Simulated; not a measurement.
Species: Sc III. Configuration: [Ar] 3d1. All-electron calculation, non-relativistic Kohn-Sham, PBE, spin-polarised, spherical densities, point nucleus; open shells are filled with parallel spins first. Program: a radial shooting solver on a logarithmic mesh with Libxc functionals.

Unscreened Slater integrals over Kohn-Sham orbitals (cm^-1). They are taken over the spin-up orbitals.

F0(3d,3d): 130070
F2(3d,3d): 59769
F4(3d,3d): 37106
F0(3d,3p): 146900
F2(3d,3p): 68574
G1(3d,3p): 85681
G3(3d,3p): 51283
F0(3d,3s): 151220
G2(3d,3s): 64164
F0(3d,2p): 183730
F2(3d,2p): 28588
G1(3d,2p): 18912
G3(3d,2p): 10679
F0(3p,3p): 170330
F2(3p,3p): 85593
F0(3p,3s): 176340
G1(3p,3s): 117290
F0(3p,2p): 231860
F2(3p,2p): 43580
G0(3p,2p): 17080
G2(3p,2p): 17600
F0(3s,3s): 183050
F0(3s,2p): 243560
G1(3s,2p): 19336
F0(2p,2p): 650560
F2(2p,2p): 304820

Derived for the open shells (J is the average intra-shell exchange parameter used in DFT+U). 3d: Racah B = F2/49 - 5 F4/441 = 799.1 cm^-1, C = 35 F4/441 = 2945 cm^-1, C/B = 3.69, F4/F2 = 0.621, J = (F2 + F4)/14 = 6920 cm^-1.

Timing: the run behind this took 0.12 s of wall time on one thread (processor not recorded).
